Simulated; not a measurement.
`BN([SiH2][SiH3])c1ccccc1` and `[Cu][c]1ccccc1` differ in one atom or group.

PBE0-D4/def2-TZVP geometries, multiplicity 1. Each molecule was computed in one conformer, which needn't be the lowest.

Scalar relativity is left out up to krypton.

```json
{"property": "size of the dipole moment (ωB97M-V/def2-TZVPP) / D", "`BN([SiH2][SiH3])c1ccccc1`": "1.34"}
{"property": "HOMO energy (PBE/def2-TZVPP) / eV", "`BN([SiH2][SiH3])c1ccccc1`": "-6.05"}
{"property": "LUMO energy (B3LYP/def2-TZVPP) / eV", "`BN([SiH2][SiH3])c1ccccc1`": "-0.95"}
{"property": "LUMO energy (ωB97M-V/def2-TZVPP) / eV", "`BN([SiH2][SiH3])c1ccccc1`": "1.07"}
{"property": "HOMO–LUMO gap (PBE0/def2-TZVPP) / eV", "`BN([SiH2][SiH3])c1ccccc1`": "6.23"}
{"property": "LUMO energy (PBE/def2-TZVPP) / eV", "`BN([SiH2][SiH3])c1ccccc1`": "-1.68"}
```

(1) What does the change do to each property? (An estimate is asked.)

Results:

(1) Computed: 
```json
{"property": "size of the dipole moment (ωB97M-V/def2-TZVPP) / D", "`[Cu][c]1ccccc1`": "2.98", "shift": "1.64"}
{"property": "HOMO energy (PBE/def2-TZVPP) / eV", "`[Cu][c]1ccccc1`": "-5.29", "shift": "0.76"}
{"property": "LUMO energy (B3LYP/def2-TZVPP) / eV", "`[Cu][c]1ccccc1`": "-2.33", "shift": "-1.38"}
{"property": "LUMO energy (ωB97M-V/def2-TZVPP) / eV", "`[Cu][c]1ccccc1`": "-0.50", "shift": "-1.57"}
{"property": "HOMO–LUMO gap (PBE0/def2-TZVPP) / eV", "`[Cu][c]1ccccc1`": "4.41", "shift": "-1.82"}
{"property": "LUMO energy (PBE/def2-TZVPP) / eV", "`[Cu][c]1ccccc1`": "-2.87", "shift": "-1.19"}
```

With PBE0 the HOMO rises by 0.60 eV and the LUMO falls by 1.22 eV, so the gap narrows by about 1.82 eV. PBE moves the HOMO by 0.76 eV and ωB97M-V by 0.37 eV. Dipoles are sizes alone; their direction can turn.

Positive LUMOs are unbound, so they and the gaps depend on the basis.

B3LYP here is the variant with VWN-RPA as its local correlation; programs differ in this.

Wall-clock times of runs on species here (12 to 22 atoms): PBE0-D4/def2-TZVPP single point (2 runs), 7 to 11 s each on one NVIDIA H100 GPU, with 2 to 4 threads; B97M-V/def2-TZVPP single point (2 runs), 6.5 to 16 s each on one NVIDIA H100 GPU, with 2 to 4 threads; PBE0-D4/def2-TZVP relaxation (2 runs), 34 to 50 s each on one NVIDIA H100 GPU, with 2 to 4 threads; PBE0-D4/def2-TZVP vibrational analysis, 3.6 min on one NVIDIA H100 GPU, with 2 threads. The processor was AMD EPYC 7R13. The hosts and some GPUs were shared, so the times are rough. The program was a development build.
